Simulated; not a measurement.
Input for the program:
Input:
```yaml
crystal:
  periodic: [false, false, false]
  atoms:
    - {symbol: Ge, position_ang: [-0.00000000, -0.00000000, -0.00000000]}
    - {symbol: H, position_ang: [-0.69478601, -0.61996210, -1.21813489]}
    - {symbol: H, position_ang: [0.64356568, -0.62055059, 1.24566183]}
    - {symbol: H, position_ang: [-1.20493052, 0.68589791, 0.65469055]}
    - {symbol: H, position_ang: [1.25615085, 0.55461478, -0.68221749]}
basis:
  gaussian:
    orbitals: def2-SVP
hamiltonian:
  xc: hf
total_charge: 1
correlation: {active_space: {window: {electrons: 5, orbitals: 7}}}
magnetization: {spin_polarized: false, initial_magnetization: 1}
```

### Question
What number of basis functions does CASSCF(5,7)/def2-SVP give?

### Answer
52

### Question
What is the computed total energy (CASSCF(5,7)/def2-SVP)?

### Answer
-4154.077922 Ry
